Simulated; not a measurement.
Results of a calculation; reference values are marked as such.
Species: Md+. Configuration: [Rn] 5f13 7s1 (the NIST ground configuration). Level of theory: Dirac Kohn-Sham, LDA (Slater exchange, Perdew-Wang correlation), spin-unpolarised, spherical densities, finite nucleus; open shells are shared between the two j in proportion to 2j + 1; Fermi nuclear charge, rms radius 5.89 fm (estimated from 0.836 A^(1/3) + 0.57 fm) (a radial shooting solver on a logarithmic mesh with Libxc functionals).

Normalised radial functions P(r) = r R(r) (large component), r in bohr:

r,6p3/2,6d3/2,7p1/2
0.002518,0.0086,0.0002,0.0118
0.002955,0.0113,0.0003,0.0136
0.003496,0.0150,0.0004,0.0159
0.004102,0.0195,0.0006,0.0184
0.004814,0.0253,0.0009,0.0214
0.005694,0.0330,0.0013,0.0249
0.006682,0.0422,0.0019,0.0287
0.007842,0.0533,0.0027,0.0329
0.009203,0.0667,0.0039,0.0375
0.01089,0.0830,0.0057,0.0424
0.01277,0.1005,0.0082,0.0469
0.01499,0.1193,0.0116,0.0508
0.01773,0.1388,0.0166,0.0536
0.02081,0.1550,0.0231,0.0540
0.02442,0.1660,0.0317,0.0513
0.02889,0.1676,0.0433,0.0439
0.0339,0.1551,0.0569,0.0317
0.03978,0.1249,0.0726,0.0142
0.04669,0.0747,0.0893,-0.0078
0.05523,0.0018,0.1057,-0.0335
0.06481,-0.0796,0.1168,-0.0561
0.07606,-0.1586,0.1190,-0.0711
0.08997,-0.2169,0.1063,-0.0723
0.1056,-0.2258,0.0761,-0.0546
0.1239,-0.1727,0.0274,-0.0186
0.1466,-0.0502,-0.0384,0.0316
0.172,0.1045,-0.1026,0.0768
0.2018,0.2468,-0.1506,0.1013
0.2369,0.3172,-0.1635,0.0903
0.2802,0.2644,-0.1256,0.0370
0.3288,0.0900,-0.0413,-0.0392
0.3859,-0.1532,0.0711,-0.1113
0.4565,-0.3796,0.1833,-0.1466
0.5357,-0.4653,0.2456,-0.1193
0.6286,-0.3683,0.2371,-0.0350
0.7436,-0.0893,0.1464,0.0848
0.8726,0.2617,0.0005,0.1866
1.024,0.5915,-0.1719,0.2396
1.202,0.8184,-0.3384,0.2249
1.422,0.9063,-0.4805,0.1374
1.668,0.8566,-0.5715,0.0028
1.958,0.7166,-0.6158,-0.1566
2.316,0.5267,-0.6156,-0.3207
2.718,0.3503,-0.5778,-0.4484
3.189,0.2071,-0.5118,-0.5288
3.772,0.1036,-0.4219,-0.5505
4.427,0.0460,-0.3265,-0.5107
5.195,0.0172,-0.2322,-0.4237
6.097,0.0052,-0.1492,-0.3117
7.212,0.0012,-0.0826,-0.1959
8.463,0.0002,-0.0408,-0.1084
9.932,0.0000,-0.0172,-0.0510
11.75,0.0000,-0.0057,-0.0190
13.79,0.0000,-0.0016,-0.0060

6p3/2: eigenvalue -29.154 eV, 4 radial nodes at r = 0.0554, 0.155, 0.350, 0.776 bohr, <r> = 1.67 bohr, 90 % of the charge inside 2.44 bohr. 6d3/2 (empty): eigenvalue -6.859 eV, 3 radial nodes at r = 0.133, 0.350, 0.873 bohr, <r> = 2.87 bohr, 90 % of the charge inside 4.55 bohr. 7p1/2 (empty): eigenvalue -6.262 eV, 5 radial nodes at r = 0.0442, 0.132, 0.304, 0.661, 1.67 bohr, <r> = 4.25 bohr, 90 % of the charge inside 6.22 bohr.

Cost: the run behind this took 0.18 s of wall time on one thread (processor not recorded).
